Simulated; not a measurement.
Someone proposes this structure and relaxes it. C2H7ClSi (intended: SMILES [SiH3]CCCl), H10 moved onto Si1.

```xyz
11

Si    -1.2751     0.1640     0.1665
C      0.4401    -0.3915    -0.3574
C      1.5402     0.3347     0.4154
Cl     1.6670     2.0442    -0.0834
H     -2.2835    -0.6040    -0.5784
H     -1.4475    -0.0711     1.6077
H     -1.4444     1.5959    -0.1216
H      0.5643    -0.2217    -1.4478
H      0.5189    -1.4818    -0.1626
H     -0.7941    -1.2122     0.3549
H      2.5140    -0.1564     0.2066
```
Charge 0, spin multiplicity 1.

Level of theory: PBE0/def2-TZVP, restricted.

After 53 energy evaluations the energy has fallen by 116.6 kcal/mol and it ends as separated C2H3Cl + H4Si (closest contact H7···H8 3.4 Å), SMILES C=CCl.[SiH4]. Against the start: No longer counted as bonds: Si1–C2 (1.88 → 3.90 Å). The end point (C1): minimum of the loosely bound pieces.

Final geometry:
```xyz
11

Si    -2.0656    -0.0661     0.4492
C      1.5857    -0.4804    -0.8627
C      1.8682     0.3702     0.1068
Cl     1.7565     2.0784    -0.0666
H     -3.5122     0.0509     0.7680
H     -1.2681     0.2935     1.6483
H     -1.7316     0.8490    -0.6700
H      1.2636    -0.1511    -1.8425
H      1.6784    -1.5443    -0.6812
H     -1.7676    -1.4671     0.0564
H      2.1925     0.0672     1.0942
```

Another start of this set ends 41.3 kcal/mol lower at this level (C[SiH2]CCl; C1). Distances between the pieces and their soft modes are only loosely converged. Bonds are judged by distance (1.2 times the sum of covalent radii, 1.32 for bridging hydrogen, 1.5 where pieces are held stiffly; atoms across a flat four-ring of two O, N, S or halogen bridges, and doubly bridged s-block atoms, are not joined).
